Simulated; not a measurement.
CNO, charge -1, singlet, at a GFN2-xTB geometry (a state made from the parent by changing its charge) (a gas-phase anion, which may not be bound at this level); the program with B2PLYP/def2-SV(P).

Input for the program:
Input:
```yaml
crystal:
  periodic: [false, false, false]
  atoms:
    - {symbol: N, position_ang: [-0.00000000, -0.00000000, -1.24096110]}
    - {symbol: C, position_ang: [-0.00000000, -0.00000000, -0.07274307]}
    - {symbol: O, position_ang: [0.00000000, 0.00000000, 1.14039827]}
basis:
  gaussian:
    orbitals: def2-SV_P_.json
hamiltonian:
  xc: {name: B2PLYP}
total_charge: -1
```
The basis file holds def2-SV(P) in the JSON format of the Basis Set Exchange.

Predict the main parts of the log of this run.


```
Functional definition: B2PLYP
416 factors; integrals over basis functions are off by at most 1.1e-3 eV
mean field evaluation 1: about -4560.2436 eV, gradient 3.3e1 eV
mean field evaluation 2: about -4560.2471 eV, gradient 3.3e1 eV
mean field evaluation 4: about -4562.5725 eV, gradient 4.6e0 eV
mean field evaluation 8: about -4562.6142 eV, gradient 2.0e-1 eV
mean field evaluation 16: about -4562.6143 eV, gradient 7.4e-6 eV
mean field -4562.61428859 eV, -167.6729824546 hartree, gradient 7.4e-6 eV, S^2 0.000000; 0 other end points of the search recorded, 0 dependent functions left out
3 core orbitals not correlated
reference -4562.61437124 eV, -167.6729854919 hartree; 8, 8 occupied and 31, 31 virtual orbitals, 416 factors
second order -15.56878557 eV of doubles, -0.00000000 eV of singles
Total energy: -4566.81794334 eV, -167.8274639175 hartree
```
